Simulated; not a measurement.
Neutral neptunium, configuration [Rn] 5f4 6d3 (not the ground configuration). Method: scalar-relativistic Kohn-Sham, LDA (Slater exchange, Perdew-Wang correlation), spin-polarised, spherical densities, finite nucleus; open shells are filled with parallel spins first (spin-orbit coupling, left out, can overturn this in heavy ions); Fermi nuclear charge, rms radius 5.7436 fm; computed with a radial shooting solver on a logarithmic mesh with Libxc functionals.

Radial electron density D(r) = 4 pi r^2 rho(r):

| r (bohr) | D(r) (e/bohr) | spin D(r) |
|---|---|---|
| 0.002013 | 53.88 | -0.000198 |
| 0.002362 | 63.81 | -0.000232 |
| 0.002794 | 75.26 | -0.000270 |
| 0.003279 | 86.86 | -0.000306 |
| 0.003879 | 99.25 | -0.000344 |
| 0.004588 | 111.1 | -0.000379 |
| 0.005385 | 121.1 | -0.000411 |
| 0.00637 | 129.2 | -0.000442 |
| 0.007475 | 133.7 | -0.000476 |
| 0.008842 | 134.6 | -0.000529 |
| 0.01046 | 131.6 | -0.000618 |
| 0.01227 | 126.3 | -0.000763 |
| 0.01452 | 120.6 | -0.000998 |
| 0.01704 | 118.2 | -0.00129 |
| 0.02016 | 122.1 | -0.00161 |
| 0.02384 | 134.1 | -0.00171 |
| 0.02798 | 151.5 | -0.00125 |
| 0.0331 | 170.6 | 0.000435 |
| 0.03884 | 182.0 | 0.00387 |
| 0.04595 | 180.9 | 0.0101 |
| 0.05392 | 167.9 | 0.0192 |
| 0.06379 | 151.3 | 0.0328 |
| 0.07546 | 145.3 | 0.0530 |
| 0.08855 | 155.2 | 0.0844 |
| 0.1047 | 172.1 | 0.143 |
| 0.1229 | 175.4 | 0.239 |
| 0.1454 | 154.9 | 0.393 |
| 0.172 | 123.7 | 0.589 |
| 0.2019 | 108.7 | 0.758 |
| 0.2388 | 116.6 | 0.817 |
| 0.2802 | 127.5 | 0.679 |
| 0.3315 | 117.7 | 0.353 |
| 0.389 | 88.51 | 0.0501 |
| 0.4601 | 58.53 | 0.0388 |
| 0.5443 | 44.32 | 0.552 |
| 0.6388 | 40.76 | 1.45 |
| 0.7556 | 36.05 | 2.46 |
| 0.8867 | 27.82 | 3.09 |
| 1.049 | 19.39 | 3.24 |
| 1.241 | 14.11 | 3.01 |
| 1.456 | 11.17 | 2.63 |
| 1.723 | 8.520 | 2.22 |
| 2.021 | 5.953 | 1.87 |
| 2.391 | 3.646 | 1.53 |
| 2.829 | 2.080 | 1.21 |
| 3.319 | 1.215 | 0.918 |
| 3.927 | 0.7112 | 0.637 |
| 4.608 | 0.4274 | 0.412 |
| 5.451 | 0.2355 | 0.233 |
| 6.397 | 0.1195 | 0.119 |
| 7.567 | 0.05013 | 0.0501 |
| 8.951 | 0.01730 | 0.0173 |
| 10.5 | 0.005092 | 0.00509 |
| 12.43 | 0.001096 | 0.00110 |
| 14.58 | 0.0001935 | 0.000193 |

D(r) has 4 maxima, at r = 0.00843, 0.0417, 0.116, 0.287 bohr, and minima at 0.0170, 0.0737, 0.205 bohr, inside which lie 1.84, 10.84, 30.09 electrons.

The run behind this took 0.35 s of wall time on one thread (processor not recorded).
